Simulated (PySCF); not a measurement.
C6H15N, charge -1, doublet, at the geometry of the source list (a state made from the parent by changing its charge; the spin is typed, not shown lowest) (in this run its highest filled SCF level lies above zero, so its values depend strongly on the basis, on diffuse functions most of all). Base run: B3LYP/STO-3G (PySCF).

PySCF was given this input:
```python
from pyscf import gto, scf, dft

mol = gto.M(
    atom='''
C    -1.63280000    2.00740000   -0.07850000
C    -0.53900000    1.21580000   -0.78680000
N     0.27560000    0.42480000    0.12060000
C    -0.46420000   -0.53370000    0.92190000
C    -1.15730000   -1.67550000    0.16420000
C     1.43080000   -0.12360000   -0.57030000
C     2.44520000   -0.76550000    0.36970000
H    -1.21380000    2.53510000    0.77460000
H    -2.05410000    2.73550000   -0.76830000
H    -2.43850000    1.36360000    0.26460000
H    -0.98980000    0.60180000   -1.58830000
H     0.13710000    1.92760000   -1.27090000
H     0.23150000   -0.95860000    1.64710000
H    -1.21220000    0.02310000    1.48840000
H    -0.43330000   -2.27640000   -0.38070000
H    -1.88830000   -1.28700000   -0.54060000
H    -1.67270000   -2.31900000    0.87260000
H     1.14470000   -0.84960000   -1.35370000
H     1.91850000    0.71640000   -1.07510000
H     2.08750000   -1.71390000    0.76200000
H     3.36980000   -0.95250000   -0.17220000
H     2.65550000   -0.09580000    1.19980000
''',
    basis='sto-3g',
    charge=-1,
    spin=1,
    verbose=4,
)

mf = dft.UKS(mol)
mf.xc = 'b3lyp'
mf.kernel()
mo_i, mo_e, stable_i, stable_e = mf.stability(internal=True, external=False, return_status=True, nroots=6, tol=1e-6)
print('internally stable:', stable_i, ' externally stable:', stable_e)
if not stable_i:
    umf = mf.copy()
    umf.scf_summary = {}
    umf.kernel(umf.make_rdm1(mo_i, mf.mo_occ))
mf.analyze()
```

The bond that is stretched is that between atoms 10 and 1. A test that says stable can miss a lower solution.

Variants of this job, named by their change:

```json
[
 {"change": "base", "ΔE vs base (eV)": "0.00", "<S^2>": "0.752", "stability test says": "internally stable (external not tested)"},
 {"change": "bond × 1.25", "ΔE vs base (eV)": "-0.38", "<S^2>": "0.752", "stability test says": "internally stable (external not tested)"},
 {"change": "bond × 1.5", "ΔE vs base (eV)": "-1.51", "<S^2>": "0.751", "stability test says": "internally stable (external not tested)"},
 {"change": "bond × 1.8", "ΔE vs base (eV)": "-2.08", "<S^2>": "0.751", "stability test says": "internally stable (external not tested)"},
 {"change": "bond × 2.2", "ΔE vs base (eV)": "-1.98", "<S^2>": "0.751", "stability test says": "internally stable (external not tested)"},
 {"change": "bond × 3.0", "ΔE vs base (eV)": "-1.51", "<S^2>": "0.751", "stability test says": "internally stable (external not tested)"}
]
```

On stretching, the SCF can end on different states; <S^2> shows the spin contamination of each.
